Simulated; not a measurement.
Reactions of `S[SiH2][TeH]`.

Isolated molecules relaxed with PBE0-D4/def2-TZVP; ΔE leaves out vibrations. CCSD(T)/CBS adds triple-zeta CCSD(T) − MP2 to the extrapolated MP2 energy (def2 sets, frozen cores). This one scheme is used for every species. Elements past krypton have def2 core potentials. For Sb, Te outer-core shells are correlated without core-valence functions, which leaves a few kJ/mol of doubt a bond. Each species was taken in one conformer, which may not be the lowest.

```json
{"reaction": "`S[SiH2][TeH]` + `C#[C][AlH][NH2]` → `[NH2][AlH][SiH2][TeH]` + `C#CS`", "CCSD(T)/CBS(def2) (kcal/mol)": "?"}
{"reaction": "`S[SiH2][TeH]` + `O[SiH2]OCS` → `O[SiH2]O[SiH2]S` + `SC[TeH]`", "CCSD(T)/CBS(def2) (kcal/mol)": "?"}
{"reaction": "`S[SiH2][TeH]` + `CO[SiH3]` → `[SiH3]OC[TeH]` + `[SiH3]S`", "CCSD(T)/CBS(def2) (kcal/mol)": "22.8"}
{"reaction": "`S[SiH2][TeH]` + `C[N](C)[SbH2]` → `[SbH2][TeH]` + `CN(C)[SiH2]S`", "CCSD(T)/CBS(def2) (kcal/mol)": "?"}
{"reaction": "`S[SiH2][TeH]` + `CCN(C)C` → `CC[TeH]` + `CN(C)[SiH2]S`", "CCSD(T)/CBS(def2) (kcal/mol)": "-3.8"}
{"reaction": "`S[SiH2][TeH]` + `[SiH3]B(Cl)Cl` → `[SiH3][SiH2][TeH]` + `SB(Cl)Cl`", "CCSD(T)/CBS(def2) (kcal/mol)": "-7.5"}
{"reaction": "`S[SiH2][TeH]` + `NBF` → `NB(F)[TeH]` + `[SiH3]S`", "CCSD(T)/CBS(def2) (kcal/mol)": "6.9"}
{"reaction": "`S[SiH2][TeH]` + CH₃SH → `SC[TeH]` + `[SiH3]S`", "CCSD(T)/CBS(def2) (kcal/mol)": "23.8"}
{"reaction": "`S[SiH2][TeH]` + CH₃SH → `SC[SiH2]S` + H₂Te", "CCSD(T)/CBS(def2) (kcal/mol)": "14.3"}
{"reaction": "`S[SiH2][TeH]` + `C#CF` → `FC#C[TeH]` + `[SiH3]S`", "CCSD(T)/CBS(def2) (kcal/mol)": "21.5"}
```

Question: Fill in the missing values. (Best estimate.)

Answer: the program gave: `S[SiH2][TeH]` + `C#[C][AlH][NH2]` → `[NH2][AlH][SiH2][TeH]` + `C#CS`: +36.4 kcal/mol; `S[SiH2][TeH]` + `O[SiH2]OCS` → `O[SiH2]O[SiH2]S` + `SC[TeH]`: -23.9 kcal/mol; `S[SiH2][TeH]` + `C[N](C)[SbH2]` → `[SbH2][TeH]` + `CN(C)[SiH2]S`: -25.9 kcal/mol.

Largest T1 diagnostic: 0.013, for `C#CS`.

Wall-clock times of runs on species here (3 to 16 atoms): PBE0-D4/def2-TZVP relaxation (25 runs), 1.4 s to 3.1 min each on 2 to 4 threads, plus one NVIDIA H100 GPU for one of the runs; PBE0-D4/def2-TZVP vibrational analysis (21 runs), 1.5 s to 5.7 min each on 2 to 4 threads, plus one NVIDIA H100 GPU for one of the runs. They ran on various AMD EPYC, Arm Neoverse and Intel Xeon processors (where recorded). Some hosts and some GPUs were shared with other jobs. The program was a development build.
